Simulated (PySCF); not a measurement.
H8NSi2, SMILES [SiH3][NH2+][SiH3], charge +1. Heavy atoms are numbered as in [SiH3:1][NH2+:2][SiH3:3]. Hydrogens are named by the atom that carries them.

Coordinates come from a PBE0-D3(BJ)/def2-SVP optimisation. The isomer is the one that the SMILES or the coordinates give; other isomers of the formula were not compared.

The numbers are results of PBE/def2-TZVPD run with PySCF, not measurements.

Mulliken values depend strongly on the basis, most of all with diffuse functions as here. ESP charges are fitted to the potential on shells at 1.4 to 2.0 van der Waals radii. Atomic charges (e), one atom of each kind:

| atom | meta-Löwdin | Mulliken | IAO | ESP fit |
|---|---|---|---|---|
| Si1 (SiH3) | 0.57 | 0.12 | 0.69 | 0.49 |
| N2 (NH2) | -0.53 | -0.34 | -0.68 | -0.94 |
| H on Si1 | -0.03 | 0.07 | -0.05 | 0.00 |
| H on N2 | 0.28 | 0.35 | 0.32 | 0.47 |
